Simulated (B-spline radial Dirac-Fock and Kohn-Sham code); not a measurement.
**X-ray scattering factor of Np⁸⁺**

System: the Np⁸⁺ ion, [Xe] 4f14 5d10 5f1 6s2 6p4.

These are calculated numbers from a radial finite-basis atomic code; the model is Dirac-Fock densities. f₀ is the Fourier transform of the spherical electron density, S the Waller-Hartree incoherent function, and s = sin θ/λ.

```
s (Å⁻¹)      f₀       S
      0  85.000   0.000
   0.05  84.389   0.594
    0.1  82.634   2.214
   0.15  79.951   4.481
    0.2  76.631   7.007
   0.25  72.979   9.538
    0.3  69.252  11.960
   0.35  65.630  14.239
    0.4  62.214  16.372
   0.45  59.044  18.372
    0.5  56.116  20.267
    0.6  50.899  23.852
    0.7  46.379  27.253
    0.8  42.431  30.465
    0.9  38.977  33.460
      1  35.942  36.213
    1.1  33.252  38.704
    1.2  30.836  40.933
    1.4  26.629  44.728
    1.6  23.115  47.950
    1.8  20.252  50.848
      2  18.015  53.521
    2.5  14.513  59.394
      3  12.449  64.056
    3.5  10.677  67.525
      4   9.014  70.110
      5   6.514  73.781
      6   5.215  76.331
```

f₀ starts at the number of electrons, 85, and has fallen to half at s ≈ 0.80 Å⁻¹. The sum of ⟨r²⟩ over the electrons is 33.54 bohr².
